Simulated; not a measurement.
Ac4+, configuration [Hg] 6p5. All-electron calculation, scalar-relativistic Kohn-Sham, PBE, spin-polarised, spherical densities, finite nucleus; open shells are filled with parallel spins first (spin-orbit coupling, left out, can overturn this in heavy ions); Fermi nuclear charge, rms radius 5.6697 fm. Program: a radial shooting solver on a logarithmic mesh with Libxc functionals.

Normalised radial functions P(r) = r R(r), r in bohr:

```
   r/bohr * 5p down, o 6s down (the largest magnitude, 1.25, reaches the edge; | marks zero, & curves that meet)
0.0007584                             *o
 0.001178                             *o
 0.001828                             * o
 0.002839                             |*o
 0.004408                             |* o
 0.006844                             | *o
  0.01063                             | o *
   0.0165                             o     *
  0.02562                          o  |       *
  0.03978                         o   |      *
  0.06177                            o*
  0.09591                   *         |    o
   0.1489                      *      |  o
   0.2312                      o      |           *
    0.359                           o |          *
   0.5575         *                   |           o
   0.8656  *                        o |
    1.355        o           *        |
    2.104                o           *|
    3.266                           o *
    5.072                             &
```

5p down: eigenvalue -210.21 eV, 3 radial nodes at r = 0.0623, 0.179, 0.426 bohr, <r> = 0.804 bohr, 90 % of the charge inside 1.15 bohr. 6s down: eigenvalue -73.762 eV, 5 radial nodes at r = 0.0163, 0.0666, 0.171, 0.379, 0.834 bohr, <r> = 1.57 bohr, 90 % of the charge inside 2.21 bohr.

Cost: the run behind this took 0.42 s on one thread (processor not recorded).
